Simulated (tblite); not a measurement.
Parent: `[CH2:1]=[C:2]1[CH2:3][SiH2:4]1`, C3H6Si.

Computed geometry: GFN2-xTB, gas phase. One conformer each, not checked by frequencies here.

```json
{"coordinate of the parent": "C1=C2", "value": "1.314 Å"}
{"coordinate of the parent": "C2–C3", "value": "1.506 Å"}
{"coordinate of the parent": "C3–Si4", "value": "1.900 Å"}
{"coordinate of the parent": "C2–Si4", "value": "1.857 Å"}
{"coordinate of the parent": "C1–C2–C3", "value": "137.4°"}
{"coordinate of the parent": "C1–C2–Si4", "value": "154.7°"}
{"coordinate of the parent": "C3–C2–Si4", "value": "67.9°"}
{"coordinate of the parent": "C2–C3–Si4", "value": "64.9°"}
{"coordinate of the parent": "C2–Si4–C3", "value": "47.2°"}
```

Problem. How does the shared frame change in `[CH2:1]=[C:2]1[SiH2:3][C@H:4]1[N:5]([CH3:6])[CH3:7]` with Si3–C4–N5–C6 -87°, C5H11NSi? Atoms pair as C1 = C1, C2 = C2, C3 = C4, Si4 = Si3 (parent first).

Solution. 
| parent | relative | value in the relative | change |
| --- | --- | --- | --- |
| C1=C2 | C1=C2 | 1.314 Å | 0.000 |
| C2–C3 | C2–C4 | 1.507 Å | +0.001 |
| C3–Si4 | C4–Si3 | 1.909 Å | +0.009 |
| C2–Si4 | C2–Si3 | 1.856 Å | -0.001 |
| C1–C2–C3 | C1–C2–C4 | 138.4° | +1.0 |
| C1–C2–Si4 | C1–C2–Si3 | 153.2° | -1.5 |
| C3–C2–Si4 | C4–C2–Si3 | 68.3° | +0.4 |
| C2–C3–Si4 | C2–C4–Si3 | 64.6° | -0.3 |
| C2–Si4–C3 | C2–Si3–C4 | 47.2° | 0.0 |

Of the parent's bonds, C3–Si4 changes most (+0.009 Å). Bonds of the relative outside the shared frame: C4–N5 1.440, N5–C6 1.446, N5–C7 1.448 Å. Point group Cs → C1.

Problem. How does the shared frame change in `[CH2:1]=[C:2]1[SiH2:3][C@H:4]1[CH2:5][O:6][CH3:7]` with Si3–C4–C5–O6 -59°, C4–C5–O6–C7 -68°, C5H10OSi? Atoms pair as C1 = C1, C2 = C2, C3 = C4, Si4 = Si3 (parent first).

Solution. 
```json
{"parent": "C1=C2", "relative": "C1=C2", "value in the relative": "1.315 Å", "change": "+0.001"}
{"parent": "C2–C3", "relative": "C2–C4", "value in the relative": "1.507 Å", "change": "+0.001"}
{"parent": "C3–Si4", "relative": "C4–Si3", "value in the relative": "1.907 Å", "change": "+0.007"}
{"parent": "C2–Si4", "relative": "C2–Si3", "value in the relative": "1.858 Å", "change": "+0.001"}
{"parent": "C1–C2–C3", "relative": "C1–C2–C4", "value in the relative": "136.1°", "change": "-1.3"}
{"parent": "C1–C2–Si4", "relative": "C1–C2–Si3", "value in the relative": "155.5°", "change": "+0.8"}
{"parent": "C3–C2–Si4", "relative": "C4–C2–Si3", "value in the relative": "68.1°", "change": "+0.2"}
{"parent": "C2–C3–Si4", "relative": "C2–C4–Si3", "value in the relative": "64.7°", "change": "-0.2"}
{"parent": "C2–Si4–C3", "relative": "C2–Si3–C4", "value in the relative": "47.2°", "change": "0.0"}
```

Of the parent's bonds, C3–Si4 changes most (+0.007 Å). Bonds of the relative outside the shared frame: C4–C5 1.516, C5–O6 1.414, O6–C7 1.404 Å. Point group Cs → C1.

Problem. How does the shared frame change in `[CH2:1]=[C:2]1[SiH2:3][C@H:4]1[O:5][C:6]([F:7])([F:8])[F:9]` with Si3–C4–O5–C6 -76°, C4H5F3OSi? Atoms pair as C1 = C1, C2 = C2, C3 = C4, Si4 = Si3 (parent first).

Solution. 
```json
{"parent": "C1=C2", "relative": "C1=C2", "value in the relative": "1.316 Å", "change": "+0.002"}
{"parent": "C2–C3", "relative": "C2–C4", "value in the relative": "1.504 Å", "change": "-0.002"}
{"parent": "C3–Si4", "relative": "C4–Si3", "value in the relative": "1.920 Å", "change": "+0.020"}
{"parent": "C2–Si4", "relative": "C2–Si3", "value in the relative": "1.860 Å", "change": "+0.003"}
{"parent": "C1–C2–C3", "relative": "C1–C2–C4", "value in the relative": "135.3°", "change": "-2.1"}
{"parent": "C1–C2–Si4", "relative": "C1–C2–Si3", "value in the relative": "154.5°", "change": "-0.2"}
{"parent": "C3–C2–Si4", "relative": "C4–C2–Si3", "value in the relative": "68.7°", "change": "+0.8"}
{"parent": "C2–C3–Si4", "relative": "C2–C4–Si3", "value in the relative": "64.5°", "change": "-0.4"}
{"parent": "C2–Si4–C3", "relative": "C2–Si3–C4", "value in the relative": "46.8°", "change": "-0.4"}
```

Of the parent's bonds, C3–Si4 changes most (+0.020 Å). Bonds of the relative outside the shared frame: C4–O5 1.448, O5–C6 1.303, C6–F7 1.330, C6–F8 1.350, C6–F9 1.358 Å. Point group Cs → C1.

Problem. How does the shared frame change in `[CH2:1]=[C:2]1[SiH2:3][C@H:4]1[C:5]([NH2:6])=[O:7]` with Si3–C4–C5–N6 58°, C4–C5–N6–H 174° and 20°, C4H7NOSi? Atoms pair as C1 = C1, C2 = C2, C3 = C4, Si4 = Si3 (parent first).

Solution. 
```json
{"parent": "C1=C2", "relative": "C1=C2", "value in the relative": "1.316 Å", "change": "+0.002"}
{"parent": "C2–C3", "relative": "C2–C4", "value in the relative": "1.506 Å", "change": "0.000"}
{"parent": "C3–Si4", "relative": "C4–Si3", "value in the relative": "1.927 Å", "change": "+0.027"}
{"parent": "C2–Si4", "relative": "C2–Si3", "value in the relative": "1.854 Å", "change": "-0.003"}
{"parent": "C1–C2–C3", "relative": "C1–C2–C4", "value in the relative": "135.9°", "change": "-1.5"}
{"parent": "C1–C2–Si4", "relative": "C1–C2–Si3", "value in the relative": "155.0°", "change": "+0.3"}
{"parent": "C3–C2–Si4", "relative": "C4–C2–Si3", "value in the relative": "69.1°", "change": "+1.2"}
{"parent": "C2–C3–Si4", "relative": "C2–C4–Si3", "value in the relative": "64.0°", "change": "-0.9"}
{"parent": "C2–Si4–C3", "relative": "C2–Si3–C4", "value in the relative": "46.9°", "change": "-0.3"}
```

Of the parent's bonds, C3–Si4 changes most (+0.027 Å). Bonds of the relative outside the shared frame: C4–C5 1.477, C5–N6 1.366, C5=O7 1.215 Å. Point group Cs → C1.

Problem. How does the shared frame change in `[CH2:1]=[C:2]1[SiH2:3][C@H:4]1[O:5][Si:6]([CH3:7])([CH3:8])[CH3:9]` with Si3–C4–O5–Si6 174°, C6H14OSi2? Atoms pair as C1 = C1, C2 = C2, C3 = C4, Si4 = Si3 (parent first).

Solution. 
```csv
parent,relative,value in the relative,change
C1=C2,C1=C2,1.315 Å,+0.001
C2–C3,C2–C4,1.508 Å,+0.002
C3–Si4,C4–Si3,1.911 Å,+0.011
C2–Si4,C2–Si3,1.859 Å,+0.002
C1–C2–C3,C1–C2–C4,136.6°,-0.8
C1–C2–Si4,C1–C2–Si3,153.6°,-1.1
C3–C2–Si4,C4–C2–Si3,68.3°,+0.4
C2–C3–Si4,C2–C4–Si3,64.6°,-0.3
C2–Si4–C3,C2–Si3–C4,47.1°,-0.1
```

Of the parent's bonds, C3–Si4 changes most (+0.011 Å). Bonds of the relative outside the shared frame: C4–O5 1.398, O5–Si6 1.632, Si6–C7 1.898, Si6–C8 1.911, Si6–C9 1.911 Å. Point group Cs → C1.

Cost: 6 timed runs behind this (GFN2-xTB geometry optimisation; inputs of 10 to 23 atoms) took 0.23 to 1.7 s of wall time each (median 1.1 s), on one thread of Arm Neoverse N1 or Arm Neoverse V1. The hosts were shared, so the times are rough.
